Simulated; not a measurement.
Results of a calculation; reference values are marked as such.
Rf I, 104 electrons, occupied as [Rn] 5f14 6d2 7s2 (the NIST ground configuration). Code: a radial shooting solver on a logarithmic mesh with Libxc functionals. Model: Dirac Kohn-Sham, PBEsol, spin-unpolarised, spherical densities, point nucleus; open shells fill j = l - 1/2 first.

Normalised radial functions P(r) = r R(r) (large component), r in bohr:

r,6p3/2,5f7/2,6d5/2
0.0004846,0.0005,0.0000,0.0000
0.0007958,0.0013,0.0000,0.0000
0.001296,0.0031,0.0000,0.0000
0.002129,0.0075,0.0000,0.0001
0.003496,0.0173,0.0000,0.0002
0.005695,0.0379,0.0000,0.0008
0.009352,0.0773,0.0002,0.0029
0.01536,0.1363,0.0013,0.0099
0.02502,0.1807,0.0069,0.0294
0.04108,0.1136,0.0333,0.0716
0.06746,-0.1278,0.1300,0.1163
0.1099,-0.2230,0.3603,0.0667
0.1805,0.2007,0.5984,-0.1180
0.2963,0.1802,0.2778,-0.0952
0.4828,-0.4828,-0.6708,0.2138
0.7928,0.1754,-1.1071,0.0738
1.302,0.9470,-0.6834,-0.4208
2.121,0.5604,-0.2303,-0.5970
3.483,0.1059,-0.0416,-0.4532
5.719,0.0048,-0.0031,-0.2130
9.316,0.0000,-0.0001,-0.0572
15.3,0.0000,0.0000,-0.0063

6p3/2: eigenvalue -28.518 eV, 4 radial nodes at r = 0.0534, 0.149, 0.335, 0.736 bohr, <r> = 1.54 bohr, 90 % of the charge inside 2.25 bohr. 5f7/2: eigenvalue -15.157 eV, 1 radial node at r = 0.347 bohr, <r> = 0.962 bohr, 90 % of the charge inside 1.52 bohr. 6d5/2 (empty): eigenvalue -1.576 eV, 3 radial nodes at r = 0.134, 0.346, 0.855 bohr, <r> = 3.06 bohr, 90 % of the charge inside 5.07 bohr.

Cost: the run behind this took 0.36 s on one thread (processor not recorded).
